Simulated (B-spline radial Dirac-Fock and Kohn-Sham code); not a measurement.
# Core-level shifts of fermium with charge state

These are calculated numbers from a B-spline atomic structure program; the model is multi-electron Dirac-Fock with separately optimised hole states, Breit and Lamb-shift corrections added in first order. Each ion is free and in its tabulated ground configuration. Electron correlation is not included.

Reference: Fm²⁴⁺, [Xe] 4f14 5d8, with 4f5/2 1195.4 eV, 4f7/2 1177.1 eV, 5s 1028.1 eV, 5p1/2 940.4 eV, 5p3/2 833.1 eV, Kα1 (K-L3) 121052.5 eV, Kβ1 (K-M3) 136506.7 eV, Lℓ (L3-M1) 13653.6 eV. Shifts from it, in eV (a dash: the subshell is empty, belongs to an open shell averaged over j, or its hole state is left out as unreliable):

```
  ion  configuration   4f5/2   4f7/2      5s   5p1/2   5p3/2    Kα1     Kβ1      Lℓ
Fm²⁵⁺  [Xe] 4f14 5d7   +40.2   +40.2   +35.3   +34.6   +33.1  +0.12   +1.86   +1.55
Fm²⁶⁺  [Xe] 4f14 5d6   +81.0   +80.9   +71.0   +69.5   +66.7  +0.26   +3.83   +3.18
Fm²⁷⁺  [Xe] 4f14 5d5  +122.3  +122.2  +107.1  +104.8  +100.5  +0.41   +5.91   +4.89
Fm²⁸⁺  [Xe] 4f14 5d4  +164.2  +164.0  +143.6  +140.5  +134.8  +0.59   +8.10   +6.69
Fm²⁹⁺  [Xe] 4f14 5d3  +206.7  +206.4  +180.4  +176.6  +169.4  +0.78  +10.41   +8.57
Fm³⁰⁺  [Xe] 4f14 5d2  +249.7  +249.3  +217.7  +213.1  +204.3  +0.99  +12.83  +10.53
Fm³¹⁺  [Xe] 4f14 5d1       ?       ?       ?       ?       ?      ?       ?       ?
```

**Question.** Give the missing shifts for Fm³¹⁺.

**Answer.** 4f5/2 +293.3, 4f7/2 +292.8, 5s +255.3, 5p1/2 +250.0, 5p3/2 +239.7, Kα1 +1.22, Kβ1 +15.36, Lℓ +12.58 (eV).

Over this range N6 (4f5/2) moves by +293.3 eV and Kα1 by +1.2 eV: a line is a difference of two levels that shift in the same direction.
